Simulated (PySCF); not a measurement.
Compound: C₈H₁₀F₄.
SMILES with atom numbers: `[F:1][C@@H:2]1[CH2:3][CH2:4][C@H:5]2[CH2:6][C@H:7]2[C@@H:8]1[C:9]([F:10])([F:11])[F:12]` (hydrogens: H13 on C2; H14, H15 on C3; H16, H17 on C4; H18 on C5; H19, H20 on C6; H21 on C7; H22 on C8)

A GFN2-xTB structure with every atom displaced at random (by about 0.01 Å) was refined with PBE0-D3(BJ)/def2-SVP geometry optimisation, gas phase (PySCF). Values at the start:

```csv
coordinate,start
F1–C2,1.375 Å
C2–C8,1.517 Å
C2–H13,1.121 Å
C3–C4,1.558 Å
C3–H15,1.089 Å
C4–C5,1.536 Å
C4–H16,1.075 Å
C4–H17,1.068 Å
C5–C7,1.490 Å
C5–H18,1.062 Å
C6–C7,1.491 Å
C6–H19,1.077 Å
C6–H20,1.076 Å
C8–C9,1.523 Å
C8–H22,1.096 Å
C9–F10,1.351 Å
C2–C3–C4,111.5°
C2–C8–C9,111.2°
C3–C2–C8,109.8°
C3–C4–C5,110.5°
C4–C5–C7,121.4°
C8–C9–F10,111.7°
C8–C9–F11,113.0°
F10–C9–F11,105.9°
F1–C2–C3–C4,-52°
F1–C2–C8–C7,69°
C3–C4–C5–C6,-54°
C4–C5–C6–C7,111°
```

Task: How do these coordinates change at the PBE0-D3(BJ)/def2-SVP level?

Result: 
```
 coordinate  PBE0-D3(BJ)/def2-SVP (Å or °)  change
     C4–H17                          1.102  +0.034
      C3–C4                          1.525  -0.033
     C5–H18                          1.094  +0.032
     C4–H16                          1.101  +0.026
      C4–C5                          1.511  -0.025
     C2–H13                          1.102  -0.019
     C6–H19                          1.095  +0.018
      C5–C7                          1.507  +0.017
     C6–H20                          1.093  +0.017
     C3–H15                          1.100  +0.011
      C6–C7                          1.502  +0.011
     C9–F10                          1.341  -0.010
      C2–C8                          1.526  +0.009
     C8–H22                          1.103  +0.007
      C8–C9                          1.516  -0.007
      F1–C2                          1.381  +0.006
   C3–C4–C5                          113.2    +2.7
  C8–C9–F11                          111.2    -1.8
   C4–C5–C7                          120.0    -1.4
  C8–C9–F10                          110.3    -1.4
   C3–C2–C8                          111.2    +1.4
 F10–C9–F11                          107.2    +1.3
   C2–C3–C4                          110.6    -0.9
   C2–C8–C9                          112.0    +0.8
F1–C2–C8–C7                             73      +4
C3–C4–C5–C6                            -51      +3
F1–C2–C3–C4                            -55      -3
C4–C5–C6–C7                            109      -2
```

The energy falls by 0.164 eV over 12 energy and gradient evaluations, the largest force component goes from 0.0522 to 4.0e-04 Eh/bohr, and the atoms move by 0.040 Å rms after alignment. Among the bonds, C3–C4 and C4–H17 change most and about equally (-0.033 to +0.034 Å). Bonds longer at the end by more than 0.005 Å: 12 of 23; shorter: 6. Rotational constants go from 1535, 776.6, 632.3 to 1521, 784.2, 633.4 MHz.

The run used 218 basis functions and 72 SCF cycles in all.

No frequency check. The numbers are those of one conformer.

Cost: the PBE0-D3(BJ)/def2-SVP geometry optimisation behind this (22 atoms in its input) needed 6.5 min of wall time on one thread of Intel Xeon Platinum 8488C, with a peak memory of 0.95 GiB. The host was shared, so the time is rough.
